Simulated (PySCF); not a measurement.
Compound: 3,3,4,4,4-pentafluorobut-1-ene, C4H3F5.
SMILES: `C=CC(C(F)(F)F)(F)F`

Torsions of this conformer, `[CH2:1]=[CH:2][C:3]([F:4])([F:5])[C:6]([F:7])([F:8])[F:9]`: C1–C2–C3–F4 132°, C2–C3–C6–F7 -53°.

The closed-shell ground state was solved at several levels (PySCF, density fitting, gas phase, non-relativistic). One conformer (not necessarily the lowest) at the PBE0-D3(BJ)/def2-SVP geometry, without solvent, vibrations or thermal averaging.

| level | basis functions | HOMO (eV) | LUMO (eV) | gap (eV) | dipole (D) |
| --- | --- | --- | --- | --- | --- |
| PBE0/pcSseg-1 | 168 | -8.83 | -0.96 | 7.87 | 2.38 |
| wB97X-D/pcSseg-2 | 366 | -10.71 | 0.80 | 11.51 | 2.46 |
| wB97X-D/def2-SVPD | 219 | -10.77 | 0.79 | 11.56 | 2.53 |

(1) What might B3LYP/pcJ-1 (273 basis functions) give for the same quantities?

(2) Over all these levels, which gives the widest orbital gap and which the narrowest?

(3) How far do the dipole and the HOMO energy spread over the levels?

## Answers

(1) HOMO -8.56 eV, LUMO -1.18 eV, gap 7.38 eV, dipole 2.39 D.

(2) wB97X-D/def2-SVPD (range-separated hybrid) has the widest, 11.56 eV, and B3LYP/pcJ-1 (global hybrid, 20 % exact exchange) the narrowest, 7.38 eV. Functional and basis both differ between the two, so the spread mixes both effects.

(3) The dipole runs from 2.38 to 2.53 D (mean 2.44 D) and the HOMO from -10.77 to -8.56 eV.

Wall time of the runs with 12 atoms in the input: PBE0/pcSseg-1 NMR shielding, 17 s; TDDFT wB97X-D/def2-SVPD, 78 s; B3LYP/pcJ-1 indirect spin-spin coupling, 94 s; wB97X-D/pcSseg-2 NMR shielding, 98 s. They ran on one thread (processor not recorded). This isn't a like-for-like benchmark.
